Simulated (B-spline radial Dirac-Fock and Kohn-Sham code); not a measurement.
# Hs⁷⁺: input and output of one calculation

ΔSCF core binding energies without Breit or QED terms, calculated with an atomic code on a B-spline grid.

Input (task.json):

```json
{"items": [{"Z": 108, "q": 7, "cfg": [[1, 0, 2], [2, 0, 2], [2, 1, 6], [3, 0, 2], [3, 1, 6], [3, 2, 10], [4, 0, 2], [4, 1, 6], [4, 2, 10], [4, 3, 14], [5, 0, 2], [5, 1, 6], [5, 2, 10], [5, 3, 14], [6, 0, 2], [6, 1, 6], [6, 2, 1]], "A": 269, "rrms": 5.9666, "do": "settings", "holes": ["K", "L3", "M5"],
  "settings": [{"rel": "dirac", "method": "hf", "nuc": "gauss", "radius_factor": 1.0, "rmax": 45.0, "h": 0.3, "order": 8, "points": 10, "c_factor": 1.0, "maxit": 60, "damp": 0.5, "ndamp": 3, "tol": 1e-08}]}]}
```

Command: `python xray2_run.py task.json out`

Ground-state iterations:

```
iter   energy (Ha)        error
   1   -42798.05450128  7.50e+00
   2   -42820.31634482  9.33e-01
   3   -42828.17385639  2.09e-01
   4   -42828.58235150  8.43e-02
   5   -42828.62497978  2.03e-02
   6   -42828.62864817  6.90e-03
   7   -42828.62910648  1.02e-03
   8   -42828.62911984  1.94e-04
   9   -42828.62912017  4.70e-06
  10   -42828.62912017  4.33e-07
```

The ground state converged in 10 iterations, with total energy -42828.62912 Ha, virial ratio 1.72894 and highest orbital energy -88.28 eV. ΔSCF binding energies: K (1s) 174460.7 eV, L3 (2p3/2) 25190.2 eV, M5 (3d5/2) 5691.9 eV.
